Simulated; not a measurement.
The numbers below are computed, except where a source is named.
Initial-state core-level shifts of neutral lawrencium when its valence configuration changes from [Rn] 5f14 7s2 7p1. Code: a radial shooting solver on a logarithmic mesh with Libxc functionals. Model: Dirac Kohn-Sham, PBEsol, spin-unpolarised, spherical densities, finite nucleus; open shells fill j = l - 1/2 first; Fermi nuclear charge, rms radius 5.95 fm (estimated from 0.836 A^(1/3) + 0.57 fm). Shifts are changes of the shell-averaged eigenvalues in eV (positive: less bound); the change of the density at the nucleus, which sets a Mossbauer isomer shift, is in e/bohr^3, on a base of 1.572e+07.

valence                    1s       2s       5p      6p  density at nucleus
5f13 7s2 7p2           -8.284   -8.683   -8.793  -5.528                +564
5f14 7p3               -3.259   -3.224   -3.215  -3.163                -793
5f12 6d1 7s2 7p2      -14.174  -14.930  -15.098  -8.376                +968
5f13 7p4              -12.236  -12.579  -12.668  -9.273                -454
5f12 6d2 7s2 7p1      -11.447  -12.112  -12.312  -5.803                +767
5f14 7s1 7p2           -1.244   -1.235   -1.233  -1.211                -359
5f14 6d1 7s1 7p1       +0.934   +1.002   +1.004  +0.970                -461
5f13.5 6d0.5 7s2 7p1   -2.834   -2.987   -3.060  -1.551                +188
5f13 6d1 7s2 7p1       -5.676   -5.991   -6.122  -3.020                +379

Time and hardware: 10 timed runs behind this took 0.22 to 0.26 s of wall time each (median 0.24 s), on one thread (processor not recorded).
